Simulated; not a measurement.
The numbers below are computed, except where a source is named.
All-electron atom: the lanthanum ion La2+ in [Kr] 4d10 5s1 5p6 5d1 4f1 (not the ground configuration).

Level of theory: Dirac Kohn-Sham, B86b exchange with PBE correlation, spin-unpolarised, spherical densities, finite nucleus; open shells are shared between the two j in proportion to 2j + 1; Fermi nuclear charge, rms radius 4.855 fm (a radial shooting solver on a logarithmic mesh with Libxc functionals).

Energy parts (eV):
total: -231189.78
kinetic: 247382.00
electron-nucleus: -561885.18
Hartree: 88880.59
exchange-correlation: -5567.19

Orbitals (lengths in bohr, moments of r in powers of bohr; r(90%) holds 90 % of the orbital's charge):
| orbital | occ. | eigenvalue (eV) | r(90%) | small-component weight |
|---|---|---|---|---|
| 1s1/2 | 2 | -38730.47 | 0.0452 | 4.44e-02 |
| 2s1/2 | 2 | -6171.187 | 0.166 | 9.62e-03 |
| 2p1/2 | 2 | -5820.953 | 0.148 | 9.65e-03 |
| 2p3/2 | 4 | -5407.684 | 0.156 | 9.09e-03 |
| 3s1/2 | 2 | -1326.560 | 0.419 | 2.93e-03 |
| 3p1/2 | 2 | -1178.839 | 0.413 | 2.87e-03 |
| 3p3/2 | 4 | -1098.265 | 0.430 | 2.72e-03 |
| 3d3/2 | 4 | -839.5137 | 0.404 | 2.59e-03 |
| 3d5/2 | 6 | -822.2694 | 0.409 | 2.55e-03 |
| 4s1/2 | 2 | -275.2915 | 0.942 | 8.91e-04 |
| 4p1/2 | 2 | -221.0147 | 0.985 | 8.25e-04 |
| 4p3/2 | 4 | -204.0067 | 1.02 | 7.76e-04 |
| 4d3/2 | 4 | -115.1186 | 1.15 | 6.33e-04 |
| 4d5/2 | 6 | -112.1851 | 1.17 | 6.19e-04 |
| 5s1/2 | 1 | -50.7588 | 2.25 | 1.95e-04 |
| 5p1/2 | 2 | -36.1825 | 2.55 | 1.56e-04 |
| 5p3/2 | 4 | -33.7201 | 2.66 | 1.44e-04 |
| 4f5/2 | 0.428571 | -15.1358 | 2.15 | 2.88e-04 |
| 4f7/2 | 0.571429 | -14.8826 | 2.18 | 2.83e-04 |
| 5d3/2 | 0.4 | -14.7804 | 3.91 | 7.27e-05 |
| 5d5/2 | 0.6 | -14.5444 | 3.96 | 7.09e-05 |
| 6s1/2 | 0 | -13.4778 | 5.36 | 4.00e-05 |
| 6p1/2 | 0 | -10.1569 | 6.30 | 2.98e-05 |
| 6p3/2 | 0 | -9.7679 | 6.50 | 2.82e-05 |

The highest occupied level is 5d5/2 at -14.544 eV. The density falls to 0.001 e/bohr^3 at r = 3.97 bohr.

The run behind this took 0.18 s of wall time on one thread (processor not recorded).
